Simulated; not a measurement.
F2O2W, triplet, geometry from GFN2-xTB (such geometries of metal compounds can be far from the true shape) (the multiplicity is a formal guess) (core potentials on W); PBE/def2-SVP.

Starting point, a job that works:

Here is a job for the program.
Input:
```yaml
crystal:
  periodic: [false, false, false]
  atoms:
    - {symbol: W, position_ang: [0.08928012, -0.01961338, 0.03048728]}
    - {symbol: O, position_ang: [1.28675522, -0.83646492, -0.90891552]}
    - {symbol: O, position_ang: [0.70512119, 0.39888230, 1.58909943]}
    - {symbol: F, position_ang: [-1.13649984, 1.41021637, -0.03656426]}
    - {symbol: F, position_ang: [-1.36813798, -0.85998847, -0.81871689]}
basis:
  gaussian:
    orbitals: def2-SVP
hamiltonian:
  xc: pbe
magnetization: {spin_polarized: true, initial_magnetization: 2}
```

It converges to -416.73822 Eh.

Edit:
Input:
```diff
   atoms:
-    - {symbol: W, position_ang: [0.08928012, -0.01961338, 0.03048728]}
-    - {symbol: O, position_ang: [1.28675522, -0.83646492, -0.90891552]}
-    - {symbol: O, position_ang: [0.70512119, 0.39888230, 1.58909943]}
-    - {symbol: F, position_ang: [-1.13649984, 1.41021637, -0.03656426]}
-    - {symbol: F, position_ang: [-1.36813798, -0.85998847, -0.81871689]}
+    - {symbol: W, position_ang: [0.16871498, -0.03706392, 0.05761261]}
+    - {symbol: O, position_ang: [2.43161496, -1.58068961, -1.71760140]}
+    - {symbol: O, position_ang: [1.33248593, 0.75377830, 3.00296271]}
+    - {symbol: F, position_ang: [-2.14767344, 2.66492272, -0.06909644]}
+    - {symbol: F, position_ang: [-2.58540608, -1.62514268, -1.54715070]}
 basis:
```

**Question.** What happens when this is run?

**Answer.** Coordinates in bohr were typed under position_ang. The run ends without an error, but with the wrong result: -415.98870 Eh against -416.73822 Eh for the correct input (470.3 kcal/mol). Signs: <S^2> 5.63 in place of 2.01.

Edit:
```diff
   xc: pbe
-magnetization: {spin_polarized: true, initial_magnetization: 2}
+magnetization: {spin_polarized: true, initial_magnetization: 3}
```

**Question.** What happens when this is run?

**Answer.** initial_magnetization was given the multiplicity, not the unpaired electrons. The program stops before any SCF cycle: `Error: a molecule whose nuclei and cores have a total charge of 48 cannot have a net charge of 0 together with 3 unpaired electrons`.

Edit:
Input:
```diff
   gaussian:
-    orbitals: def2-SVP
+    orbital: def2-SVP
 hamiltonian:
```

**Question.** Predict the outcome of the edited job.

**Answer.** A key is misspelt. The program stops before any SCF cycle: `Error: YAML parse error: error: line 11 column 5: unknown field 'orbital', expected one of orbitals, fitting, final_grid, nuclear_model, ghost_atoms, point_charges, symmetry_tolerance_ang, pivot_positions_ang, initial_orbitals, maximum_overlap, occupation`.

Edit:
```diff
   atoms:
-    - {symbol: W, position_ang: [0.08928012, -0.01961338, 0.03048728]}
+    - {symbol: W, position: [0.08928012, -0.01961338, 0.03048728]}
```

**Question.** What does the program do after this edit?

**Answer.** position was typed without its unit. The program stops before any SCF cycle: `Error: invalid value for 'crystal.atoms': an atom of a molecule in open space has symbol and position_ang alone`.
